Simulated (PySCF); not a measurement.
Cost of one run: geometry optimisation, `CC[C@@]1(CC(F)(F)F)O[C@@H]1F`.

Method: PBE0-D3(BJ)/def2-SVP geometry optimisation, gas phase (PySCF 2.14.0). Work: geometry optimisation from a GFN2-xTB start shaken at random, density fitting. The input is one job of a driver script: a line of settings, then coordinates in Å.

Command:
```bash
OMP_NUM_THREADS=1 python probes_run.py task.json out
```

Input:
```
{"job": {"xc": "PBE0", "basis": "def2-SVP", "d3": "d3bj", "grid": 1, "shake": 0.01, "kind": "geom"}, "charge": 0, "multiplicity": 1}
C     -1.811930    -1.183670     0.425870
C     -1.194390     0.215000     0.557410
C     -0.163840     0.471510    -0.518320
C      1.086020    -0.462590    -0.577410
C      1.854640    -0.461180     0.702980
F      2.006370     0.780370     1.220240
F      1.301330    -1.195010     1.683360
F      3.100370    -0.950630     0.526080
O     -0.639150     0.874740    -1.758880
C      0.023850     1.822880    -1.047760
F      1.227870     2.190380    -1.530510
H     -1.121060    -1.947790     0.667480
H     -2.225390    -1.288610    -0.602190
H     -2.687860    -1.236300     1.113810
H     -0.735470     0.315040     1.544750
H     -1.960910     0.999080     0.467170
H      1.715750    -0.140390    -1.387450
H      0.715540    -1.481740    -0.761400
H     -0.522450     2.685990    -0.704490
```

Hardware: one thread, AMD EPYC 9R45 (x86_64), no GPU, shared host with 96 logical CPUs at a one-minute load of 9.0. PySCF's memory limit was set to 1200 MB.

Task: How large is the basis?

Result: 194 functions.

Task: What wall time should be expected on this hardware?

Result: About 79 s. The run took 8 energy-and-gradient evaluations and 56 SCF cycles, 9.9 s an evaluation on average.

Task: Estimate the peak memory.

Result: About 0.90 GiB. Peak memory is the resident size of the whole Python process, interpreter and libraries included.

Task: At this speed, how long would 5000 such jobs take on 32 cores, one job a core?

Result: 5000/32 gives 157 rounds of 79 s, about 3.4 h of wall time and 110 core-hours, if the jobs don't slow each other.

The output:
```
step   0  E = -706.78766100  max force = 0.040229
step   1  E = -706.79502622  max force = 0.009882
step   2  E = -706.79533241  max force = 0.003476
step   3  E = -706.79542428  max force = 0.002872
step   4  E = -706.79552910  max force = 0.002313
step   5  E = -706.79559341  max force = 0.000704
step   6  E = -706.79561388  max force = 0.000588
step   7  E = -706.79562831  max force = 0.000372
optimisation converged
```

Energies in Eh; «max force» is the largest Cartesian gradient component in Eh/bohr.

Other jobs ran on the host; a repeat could differ by tens of per cent or more.

The run converged: final energy -706.79563 Eh after 7 steps; dipole 1.88 D.
